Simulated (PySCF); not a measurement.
## Substituent effects on chemical shifts

Parent skeleton `[CH2:1]1[CH2:2][O:3][GeH2:4][O:5]1`; one hydrogen on atom 1 is replaced by X. Hydrogens on one atom are averaged.

- geometry from PBE0-D3(BJ)/def2-SVP
- NMR shieldings at PBE0/pcSseg-1/GIAO
- program: PySCF
- isolated molecule, one conformer, no relativistic terms, equivalent nuclei averaged

Shifts are taken against calculated references (same method and geometry level): TMS for 13C and 1H; 17O vs H2O; 73Ge vs GeMe4.

Parent (X = H): C1 69.0, C2 69.0, O3 34.1, Ge4 55.1, O5 34.1, H(C1) 3.81, H(C2) 3.81, H(Ge4) 5.63 ppm. Effects are Δδ = δ(X) − δ(H), positive for deshielding.

Four derivatives gave (Δδ, ppm):
| compound | C1 | C2 | O3 | Ge4 | O5 | H(C1) | H(C2) | H(Ge4) |
| --- | --- | --- | --- | --- | --- | --- | --- | --- |
| 1 | +24.0 | +5.1 | -7.4 | +2.8 | +22.6 | +1.78 | +0.41 | +0.10 |
| 2 | +6.0 | +5.3 | +3.2 | +6.7 | +10.1 | +0.14 | +0.08 | +0.06 |
| 3 | +30.8 | +4.3 | -15.9 | +11.4 | +43.7 | +2.24 | +0.14 | +0.18 |
| 4 | +25.4 | +5.6 | -14.7 | +11.2 | +49.8 | +2.92 | +0.10 | +0.21 |

Their substituents are CH2F, N=CH2, OCHO, OCOCH3. Which is which?

## Answers

1: X = N=CH2 (C=N[C@@H]1C[O][GeH2][O]1); 2: X = CH2F (FC[C@@H]1C[O][GeH2][O]1); 3: X = OCOCH3 (CC(=O)O[C@H]1C[O][GeH2][O]1); 4: X = OCHO (O=CO[C@@H]1C[O][GeH2][O]1).

Unscaled 17O shifts of doubly bonded oxygen tend to come out too high, by tens of ppm or more. Experimental scales use liquid or dissolved standards, which lie at an offset from isolated H2O (liquid H2O: subtract about 36 ppm).

Timing: 5 timed runs behind this (PBE0/pcSseg-1 NMR shielding; inputs of 11 to 17 atoms) took 11 to 83 s of wall time each (median 31 s), on one thread of Arm Neoverse N1 or Arm Neoverse V1 (where recorded). Some hosts were shared, so the times are rough.
